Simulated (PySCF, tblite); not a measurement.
Isomers of C5H7Cl2FSi. Computed with GFN2-xTB (tblite): harmonic, unscaled wavenumbers at the GFN2-xTB geometry, gas phase. This tight-binding method is rough: wavenumbers can miss measured ones by several per cent, in bad cases by 10 to 20. Modes of hydrogen on silicon can be 10 to 20 % off. One conformer each.

Electronic energies: PBE0/pcSseg-1 single points on the GFN2-xTB geometries (PySCF, gas phase).

```csv
SMILES,"electronic energy, lowest = 0 (kcal/mol)"
CC#C[Si@@H](CCl)[C@H](F)Cl,33.9
C#C[SiH2][C@@H](CF)C(Cl)Cl,45.5
FC[Si@H](Cl)C1=C(Cl)CC1,0.0
```

How do GFN2-xTB zero-point energies change the relative energies?

```
                    SMILES  ZPE (kcal/mol)  of it from modes above 1550 cm⁻¹  electronic (kcal/mol)  with ZPE, lowest = 0 (kcal/mol)  lowest mode (cm⁻¹)  rings
   FC[Si@H](Cl)C1=C(Cl)CC1            66.4                              31.2                    0.0                              0.0                  8i      1
CC#C[Si@@H](CCl)[C@H](F)Cl            64.0                              32.2                   33.9                             31.4                 13i      0
C#C[SiH2][C@@H](CF)C(Cl)Cl            63.3                              31.4                   45.5                             42.4                  31      0
```

The zero-point energies span 3.1 kcal/mol, from `C#C[SiH2][C@@H](CF)C(Cl)Cl` to `FC[Si@H](Cl)C1=C(Cl)CC1`. Slightly imaginary modes are left out of the zero-point energy: `FC[Si@H](Cl)C1=C(Cl)CC1` 7.7i cm⁻¹ and `CC#C[Si@@H](CCl)[C@H](F)Cl` 13.2i cm⁻¹. The order is unchanged.

And how do the electronic energies of GFN2-xTB itself compare?

`FC[Si@H](Cl)C1=C(Cl)CC1` 0.0; `CC#C[Si@@H](CCl)[C@H](F)Cl` 47.6; `C#C[SiH2][C@@H](CF)C(Cl)Cl` 44.5 kcal/mol, lowest = 0. Against the energies above, taken from the same isomer `FC[Si@H](Cl)C1=C(Cl)CC1`, the largest difference is 13.7 kcal/mol.

Wall-clock times with 16 atoms in the input: PBE0/pcSseg-1 NMR shielding in PySCF (3 runs), 41 s to 2.1 min each. They ran on one thread of Arm Neoverse V1 or Intel Xeon at 2.5 GHz. Each time covers all that its run computed. The hosts were shared, so the times are rough.
